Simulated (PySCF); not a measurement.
Ga2(mu-AsH2)2(H)4 (As₂Ga₂H₈), SMILES [GaH2][AsH2].[GaH2][AsH2] (of the two monomers; the molecule is their bridged dimer), neutral, multiplicity 1.

Geometry optimised at PBE-D3(BJ)/def2-SVP. The isomer is the one that the SMILES or the coordinates give; other isomers of the formula were not compared.

Method: TDA-M06-2X/def2-SVPD run with PySCF.

Vertical excitations. Isolated molecule, no solvent. State labels are in the subgroup C2.

```json
[
 {"state": "S1", "symmetry": "B", "energy (eV)": "5.29", "λ (nm)": "234", "f": "0.028", "main pairs": "HOMO→LUMO 86 %"},
 {"state": "S2", "symmetry": "B", "energy (eV)": "5.78", "λ (nm)": "215", "f": "0.236", "main pairs": "HOMO→LUMO+2 38 %, HOMO→LUMO+4 25 %, HOMO→LUMO+3 12 %, HOMO−1→LUMO+5 8 %"},
 {"state": "S3", "symmetry": "A", "energy (eV)": "5.89", "λ (nm)": "210", "f": "0.006", "main pairs": "HOMO−1→LUMO 48 %, HOMO→LUMO+1 22 %, HOMO−1→LUMO+2 15 %"},
 {"state": "S4", "symmetry": "A", "energy (eV)": "5.99", "λ (nm)": "207", "f": "0.020", "main pairs": "HOMO→LUMO+1 59 %, HOMO−1→LUMO 19 %, HOMO−1→LUMO+3 11 %"},
 {"state": "S5", "symmetry": "A", "energy (eV)": "6.02", "λ (nm)": "206", "f": "0.004", "main pairs": "HOMO→LUMO+5 38 %, HOMO−1→LUMO+4 18 %, HOMO−1→LUMO 13 %, HOMO→LUMO+6 12 %"},
 {"state": "S6", "symmetry": "B", "energy (eV)": "6.03", "λ (nm)": "206", "f": "0.460", "main pairs": "HOMO→LUMO+3 45 %, HOMO→LUMO+2 26 %, HOMO−1→LUMO+1 13 %"},
 {"state": "T1", "symmetry": "B", "energy (eV)": "4.78", "λ (nm)": "259", "f": "0", "main pairs": "HOMO→LUMO 69 %, HOMO→LUMO+2 18 %"},
 {"state": "T2", "symmetry": "B", "energy (eV)": "5.17", "λ (nm)": "240", "f": "0", "main pairs": "HOMO→LUMO+2 64 %, HOMO→LUMO 20 %"}
]
```
Triplets are in the Tamm–Dancoff approximation.
